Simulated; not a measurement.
Values are calculated unless marked as measured or tabulated.
Po43+, 41 electrons, occupied as [Kr] 4d5 (the NIST ground configuration).

Level of theory: Dirac Kohn-Sham, exchange-only PBE, spin-unpolarised, spherical densities, finite nucleus; open shells fill j = l - 1/2 first; Fermi nuclear charge, rms radius 5.5628 fm (a radial shooting solver on a logarithmic mesh with Libxc functionals).

Energy parts (eV):
total: -572525.94
kinetic: 677659.00
electron-nucleus: -1368427.37
Hartree: 127030.75
exchange: -8788.32

Orbitals (lengths in bohr, moments of r in powers of bohr; <r^-3> diverges for s and p1/2; r(90%) holds 90 % of the orbital's charge):
orbital,occ.,eigenvalue (eV),<1/r>,<r^-3>,r(90%),<r^2>,small-component weight
1s1/2,2,-95034.99,105.1,-,0.0285,0.0003358,1.03e-01
2s1/2,2,-18779.64,26.12,-,0.102,0.005017,2.39e-02
2p1/2,2,-18138.11,26.08,-,0.0887,0.003515,2.40e-02
2p3/2,4,-15681.55,20.53,25480,0.101,0.004690,2.10e-02
3s1/2,2,-6026.556,9.668,-,0.245,0.03189,8.24e-03
3p1/2,2,-5740.026,9.577,-,0.237,0.02885,8.18e-03
3p3/2,4,-5175.794,8.129,6237,0.259,0.03477,7.33e-03
3d3/2,4,-4712.649,8.011,1096,0.232,0.02631,7.18e-03
3d5/2,6,-4592.928,7.695,886.1,0.238,0.02789,6.95e-03
4s1/2,2,-2685.664,4.520,-,0.483,0.1308,3.46e-03
4p1/2,2,-2559.569,4.441,-,0.483,0.1288,3.38e-03
4p3/2,4,-2383.259,3.950,2005,0.516,0.1479,3.11e-03
4d3/2,4,-2183.307,3.826,345.7,0.510,0.1401,2.96e-03
4d5/2,1,-2146.469,3.719,276.4,0.519,0.1454,2.89e-03

The highest occupied level is 4d5/2 at -2146.5 eV. For comparison, the ionisation energy in NIST's Atomic Spectra Database is 2177 eV (theoretical). In exact Kohn-Sham theory the highest level is minus the ionisation energy; the functional's error, spin-orbit coupling or QED terms that a run lacks, the filling of open shells and the uncertainty of a tabulated value can all part the two. Summed over all electrons, <r^2> = 2.387 bohr^2, which gives a Langevin (diamagnetic) susceptibility term of -1.89 x 10^-6 cm^3/mol. The density falls to 0.001 e/bohr^3 at r = 0.96 bohr. The electron density at the nucleus is 3.218e+06 e/bohr^3.

Beside tabulated values, note that spin-unpolarised runs miss the spin-polarisation part of the exchange energy of open shells.

Run time: the calculation behind this took 0.09 s on one thread (processor not recorded).
